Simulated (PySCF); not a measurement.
# Electron correlation in Rh⁺ (rhodium, charge +1)

[Kr] 4d7 5s1, high-spin 5F determinant (an excited configuration). All numbers are calculated (PySCF 2.14, scalar relativity by spin-free X2C-1e, in x2c-TZVPPall (8s6p6d2f1g, 79 functions)). Frozen: [Kr]; 8 electrons correlated.

| level | correlation energy (mhartree) |
| --- | --- |
| CCSD | -185.44 |
| (T) | -4.93 |
| CCSD(T) | -190.37 |

Diagnostics: T1 = 0.0078, D1 = 0.0290, largest double amplitude 0.025.

Cost of the coupled-cluster step: of the order of 12 core-seconds, for 8 correlated electrons.

Iterations:

```
CC2 = 0
CCSD nocc = (np.int64(6), np.int64(2)), nmo = (61, 61)
frozen orbitals [[0, 1, 2, 3, 4, 5, 6, 7, 8, 9, 10, 11, 12, 13, 14, 15, 16, 17], [0, 1, 2, 3, 4, 5, 6, 7, 8, 9, 10, 11, 12, 13, 14, 15, 16, 17]]
max_cycle = 100
direct = 0
conv_tol = 1e-08
conv_tol_normt = 1e-06
diis_space = 8
diis_start_cycle = 0
Init t2, MP2 energy = -0.183486959512078
Init E_corr(UCCSD) = -0.183486959514825
cycle = 1  E_corr(UCCSD) = -0.184158220504924  dE = -0.00067126099  norm(t1,t2) = 0.0259316
cycle = 2  E_corr(UCCSD) = -0.185056166158932  dE = -0.000897945654  norm(t1,t2) = 0.0088543
cycle = 3  E_corr(UCCSD) = -0.185436135273433  dE = -0.000379969115  norm(t1,t2) = 0.00379076
cycle = 4  E_corr(UCCSD) = -0.185440317808028  dE = -4.18253459e-06  norm(t1,t2) = 0.000571265
cycle = 5  E_corr(UCCSD) = -0.185439034342097  dE = 1.28346593e-06  norm(t1,t2) = 0.000230111
cycle = 6  E_corr(UCCSD) = -0.18544200771151  dE = -2.97336941e-06  norm(t1,t2) = 5.23579e-05
cycle = 7  E_corr(UCCSD) = -0.185442277594367  dE = -2.69882857e-07  norm(t1,t2) = 1.22945e-05
cycle = 8  E_corr(UCCSD) = -0.18544210221428  dE = 1.75380087e-07  norm(t1,t2) = 3.29574e-06
cycle = 9  E_corr(UCCSD) = -0.185442088952888  dE = 1.32613915e-08  norm(t1,t2) = 6.18168e-07
cycle = 10  E_corr(UCCSD) = -0.185442095336238  dE = -6.3833496e-09  norm(t1,t2) = 1.56748e-07
UCCSD converged
E(UCCSD) = -4781.093881750273  E_corr = -0.1854420953362377
UCCSD(T) correction = -0.00492668232187775
```
